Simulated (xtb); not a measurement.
xtb input (GFN2-xTB):

```bash
xtb mol.xyz --gfn 2 --ohess tight --chrg 1 --uhf 0
```
mol.xyz:
```
17

C      2.48070794     0.25173610     0.10898139
C      1.53363073    -0.75454157    -0.54371717
N      0.16801253    -0.20460994    -0.84409814
C     -0.73100110    -1.15619762    -1.62398071
Ge    -0.80016783     0.48072822     0.74945755
H      3.43155722    -0.23016046     0.20514806
H      2.11770638     0.47964507     1.10452903
H      2.56588420     1.08218898    -0.50327610
H      1.33135428    -1.66202971     0.04862560
H      1.94251418    -1.17166369    -1.53278051
H      0.33382692     0.63000868    -1.49257943
H     -1.65887403    -0.65550270    -1.91841955
H     -0.91919123    -1.99956109    -1.05715211
H     -0.18314868    -1.50557260    -2.52768997
H     -2.28489275     0.58062041     0.20397579
H     -0.56209078    -0.70649877     1.71636416
H     -0.12821820     1.82345319     1.04983098
```

Output:

```
           -------------------------------------------------
          |                Calculation Setup                |
           -------------------------------------------------

           -------------------------------------------------
          |                 G F N 2 - x T B                 |
           -------------------------------------------------

        Reference                      10.1021/acs.jctc.8b01176
      * Hamiltonian:
        H0-scaling (s, p, d)           1.850000    2.230000    2.230000
        zeta-weighting                 0.500000
      * Dispersion:
        s8                             2.700000
        a1                             0.520000
        a2                             5.000000
        s9                             5.000000
      * Repulsion:
        kExp                           1.500000    1.000000
        rExp                           1.000000
      * Coulomb:
        alpha                          2.000000
        third order                    shell-resolved
        anisotropic                    true
        a3                             3.000000
        a5                             4.000000
        cn-shift                       1.200000
        cn-exp                         4.000000
        max-rad                        5.000000

          ...................................................
          :                      SETUP                      :
          :.................................................:
          :  # basis functions                  38          :
          :  # atomic orbitals                  37          :
          :  # shells                           23          :
          :  # electrons                        32          :
          :  max. iterations                   250          :
          :  Hamiltonian                  GFN2-xTB          :
          :  restarted?                      false          :
          :  GBSA solvation                  false          :
          :  PC potential                    false          :
          :  electronic temp.          300.0000000     K    :
          :  accuracy                    1.0000000          :
          :  -> integral cutoff          0.2500000E+02      :
          :  -> integral neglect         0.1000000E-07      :
          :  -> SCF convergence          0.1000000E-05 Eh   :
          :  -> wf. convergence          0.1000000E-03 e    :
          :  Broyden damping             0.4000000          :
          :  net charge                          1          :
          :  unpaired electrons                  0          :
          ...................................................

 iter      E             dE          RMSdq      gap      omega  full diag
   1    -16.9073953 -0.169074E+02  0.421E+00    5.11       0.0  T
   2    -17.0235337 -0.116138E+00  0.827E+00    7.23       1.0  T
   3    -17.0975840 -0.740503E-01  0.685E+00    7.03       1.0  T
   4    -17.1190907 -0.215067E-01  0.226E+00    7.11       1.0  T
   5    -17.1556868 -0.365961E-01  0.533E-01    6.29       1.0  T
   6    -17.1557331 -0.462822E-04  0.380E-01    6.30       1.0  T
[...]

           -------------------------------------------------
          |               Frequency Printout                |
           -------------------------------------------------
 projected vibrational frequencies (cm⁻¹)
eigval :       -0.00    -0.00    -0.00     0.00     0.00     0.00
eigval :      102.53   138.04   194.14   195.90   242.24   268.59
eigval :      323.64   395.93   448.30   544.92   553.02   717.18
eigval :      779.70   794.77   839.48   884.97  1008.90  1035.22
eigval :     1055.32  1063.64  1105.63  1157.61  1207.27  1258.70
eigval :     1293.96  1334.36  1409.21  1419.16  1454.59  1456.48
eigval :     1463.45  1471.53  1474.60  2011.50  2109.42  2116.86
eigval :     2964.51  2977.59  2980.01  3012.76  3017.42  3020.53
eigval :     3029.27  3065.43  3235.48
 reduced masses (amu)
   1: 50.77   2: 12.53   3: 16.04   4: 45.43   5: 34.40   6: 38.07   7:  9.03   8:  9.20
   9: 18.56  10:  8.76  11:  9.35  12:  9.82  13:  7.48  14: 11.46  15: 10.51  16:  4.26
  17:  5.06  18:  2.43  19:  1.98  20:  1.94  21:  2.18  22:  7.59  23:  2.69  24:  2.86
  25:  7.10  26:  7.98  27:  9.36  28:  7.21  29:  4.64  30:  3.57  31:  3.02  32:  3.81
  33:  3.11  34:  2.62  35:  1.54  36:  1.54  37:  1.60  38:  1.80  39:  1.54  40:  1.15
  41:  2.27  42:  2.29  43:  1.87  44:  1.63  45:  1.72  46:  1.79  47:  1.94  48:  1.46
  49:  1.77  50:  1.70  51:  1.84
 IR intensities (km·mol⁻¹)
   1:  3.66   2:  1.51   3:  7.63   4:  6.92   5:  2.13   6:  2.63   7:  0.24   8:  0.30
   9:  3.71  10:  0.83  11:  3.84  12:  3.18  13:  1.51  14: 19.97  15: 14.51  16: 46.50
  17: 63.45  18:100.34  19:113.22  20:103.16  21:  8.58  22:  7.99  23: 22.77  24: 59.17
  25:  5.92  26: 16.15  27: 16.31  28: 15.99  29:  7.12  30: 20.62  31: 26.67  32: 11.55
  33: 15.81  34: 17.27  35: 18.99  36:  9.43  37:  9.62  38: 16.94  39: 21.22  40:  6.49
  41:270.47  42:256.52  43:  0.15  44:  8.72  45: 38.88  46:  3.50  47:  3.89  48:  2.89
  49: 11.82  50:  0.02  51: 10.99
 Raman intensities (Ä⁴*amu⁻¹)
   1:  0.00   2:  0.00   3:  0.00   4:  0.00   5:  0.00   6:  0.00   7:  0.00   8:  0.00
   9:  0.00  10:  0.00  11:  0.00  12:  0.00  13:  0.00  14:  0.00  15:  0.00  16:  0.00
  17:  0.00  18:  0.00  19:  0.00  20:  0.00  21:  0.00  22:  0.00  23:  0.00  24:  0.00
  25:  0.00  26:  0.00  27:  0.00  28:  0.00  29:  0.00  30:  0.00  31:  0.00  32:  0.00
  33:  0.00  34:  0.00  35:  0.00  36:  0.00  37:  0.00  38:  0.00  39:  0.00  40:  0.00
  41:  0.00  42:  0.00  43:  0.00  44:  0.00  45:  0.00  46:  0.00  47:  0.00  48:  0.00
  49:  0.00  50:  0.00  51:  0.00
 output can be read by thermo (or use thermo option).
 writing <g98.out> molden fake output.
 recommended (thermochemical) frequency scaling factor: 1.0
           -------------------------------------------------
          |             Thermodynamic Functions             |
           -------------------------------------------------

c1  symmetry found (for desy threshold:  0.10E+00) used in thermo

          ...................................................
          :                      SETUP                      :
          :.................................................:
          :  # frequencies                          45      :
          :  # imaginary freq.                       0      :
          :  linear?                             false      :
          :  only rotor calc.                    false      :
          :  symmetry                               c1      :
          :  rotational number                       1      :
Note: The following floating-point exceptions are signalling: IEEE_UNDERFLOW_FLAG IEEE_DENORMAL
normal termination of xtb
          :  scaling factor                  1.0000000      :
          :  rotor cutoff                   50.0000000 cm⁻¹ :
          :  imag. cutoff                  -20.0000000 cm⁻¹ :
          :.................................................:

    mode    ω/cm⁻¹     T·S(HO)/kcal·mol⁻¹    T·S(FR)/kcal·mol⁻¹   T·S(vib)
   ------------------------------------------------------------------------
       1    102.53    -1.01542 ( 94.65%)    -0.84361 (  5.35%)    -1.00622
       2    138.04    -0.84401 ( 98.31%)    -0.75555 (  1.69%)    -0.84251
       3    194.14    -0.65234 ( 99.56%)    -0.65458 (  0.44%)    -0.65235
       4    195.90    -0.64737 ( 99.58%)    -0.65190 (  0.42%)    -0.64738
       5    242.24    -0.53260 ( 99.82%)    -0.58902 (  0.18%)    -0.53271
       6    268.59    -0.47860 ( 99.88%)    -0.55843 (  0.12%)    -0.47870
   ------------------------------------------------------------------------

   temp. (K)  partition function   enthalpy   heat capacity  entropy
                                   cal/mol     cal/K/mol   cal/K/mol   J/K/mol
 298.15  VIB   64.5                 3451.820     24.149     19.823
         ROT  0.245E+06              888.752      2.981     27.642
         INT  0.158E+08             4340.572     27.130     47.465
         TR   0.151E+28             1481.254      4.968     40.589
         TOT                        5821.8261    32.0984    88.0534   368.4155

       T/K    H(0)-H(T)+PV         H(T)/Eh          T*S/Eh         G(T)/Eh
   ------------------------------------------------------------------------
    298.15    0.927767E-02    0.151968E+00    0.418370E-01    0.110131E+00
   ------------------------------------------------------------------------

         :::::::::::::::::::::::::::::::::::::::::::::::::::::
         ::                  THERMODYNAMIC                  ::
         :::::::::::::::::::::::::::::::::::::::::::::::::::::
         :: total free energy         -16.863050017755 Eh   ::
         ::.................................................::
         :: total energy              -16.973180881839 Eh   ::
         :: zero point energy           0.142690210770 Eh   ::
         :: G(RRHO) w/o ZPVE           -0.032559346686 Eh   ::
         :: G(RRHO) contrib.            0.110130864084 Eh   ::
         :::::::::::::::::::::::::::::::::::::::::::::::::::::

optimized geometry written to: xtbopt.xyz

           -------------------------------------------------
          | TOTAL ENERGY              -16.973180881839 Eh   |
          | TOTAL ENTHALPY            -16.821213000647 Eh   |
          | TOTAL FREE ENERGY         -16.863050017755 Eh   |
          | GRADIENT NORM               0.000085455123 Eh/α |
          | HOMO-LUMO GAP               6.277897604732 eV   |
           -------------------------------------------------

------------------------------------------------------------------------
------------------------------------------------------------------------
 total:
 SCF:
 ANC optimizer:
 analytical hessian:
```

It need not be the lowest isomer of its formula.
